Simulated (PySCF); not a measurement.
Compound: C₂H₁₁BP₂Si.
Atom-mapped SMILES: `[CH3:1][B:2]([CH3:3])[PH:4][SiH2:5][PH2:6]` (hydrogens: H7, H8, H9 on C1; H10, H11, H12 on C3; H13 on P4; H14, H15 on Si5; H16, H17 on P6)

Torsions of this conformer, `[CH3:1][B:2]([CH3:3])[PH:4][SiH2:5][PH2:6]`: C1–B2–P4–Si5 -110°, B2–P4–Si5–P6 46°, H–P6–Si5–P4 -77°, H–P6–Si5–P4 -170°.

The closed-shell ground state was solved at several levels (PySCF, density fitting, gas phase, non-relativistic). The structure is a single GFN2-xTB conformer in the gas phase; no vibrational or solvent corrections.

| level | basis functions | HOMO (eV) | LUMO (eV) | gap (eV) | dipole (D) |
| --- | --- | --- | --- | --- | --- |
| PBE0/def2-SVPD | 220 | -7.07 | -1.16 | 5.91 | 0.98 |
| CAM-B3LYP/def2-SVPD | 220 | -8.28 | -0.04 | 8.24 | 0.96 |

(1) Estimate the row for PBE0/pcSseg-1, a basis of 178 functions; the other rows only guide the guess.

(2) Over all these levels, which gives the widest orbital gap and which the narrowest?

(3) How far do the dipole and the HOMO energy spread over the levels?

Results:

(1) HOMO -7.13 eV, LUMO -1.18 eV, gap 5.95 eV, dipole 1.20 D.

(2) CAM-B3LYP/def2-SVPD (range-separated hybrid) has the widest, 8.24 eV, and PBE0/def2-SVPD (global hybrid, 25 % exact exchange) the narrowest, 5.91 eV. The two share the basis. From the narrowest to the widest the HOMO moves by -1.21 eV and the LUMO by +1.12 eV.

(3) The dipole runs from 0.96 to 1.20 D (mean 1.04 D) and the HOMO from -8.28 to -7.07 eV.

Wall-clock times with 17 atoms in the input: PBE0/pcSseg-1 NMR shielding, 24 s on one thread of Arm Neoverse V1; TDDFT PBE0/def2-SVPD, 33 s on one thread of Arm Neoverse V1; TDDFT CAM-B3LYP/def2-SVPD, 47 s on one thread (processor not recorded). This isn't a like-for-like benchmark. Some hosts were shared with other jobs, which can slow a run.
